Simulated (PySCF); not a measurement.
Finite-field polarisability of Tl⁺ (thallium, charge +1)

[Xe] 4f14 5d10 6s2, closed-shell 1S. Computed with PySCF 2.14 in aug-cc-pVTZ-DK3, with the spin-free X2C one-electron Hamiltonian (Gaussian nucleus). Frozen: [Xe] 4f14 5d10. Energy changes in a uniform field (μhartree):

| axis | F (au) | HF | MP2 | CCSD | CCSD(T) |
| --- | --- | --- | --- | --- | --- |
| x | 0.0029 | -100.778 | -98.421 | -96.901 | -96.901 |
| x | 0.0058 | -403.198 | -393.772 | -387.696 | -387.696 |

Task: Derive α along x at CCSD(T) from the two fields.

Result: With ΔE = −αF²/2 − γF⁴/24, α = −(16 ΔE(F) − ΔE(2F))/(6F²) = 23.04 bohr³.

Task: And the mean polarisability at each level?

Result: HF 23.96, MP2 23.40, CCSD 23.04, CCSD(T) 23.04 bohr³.
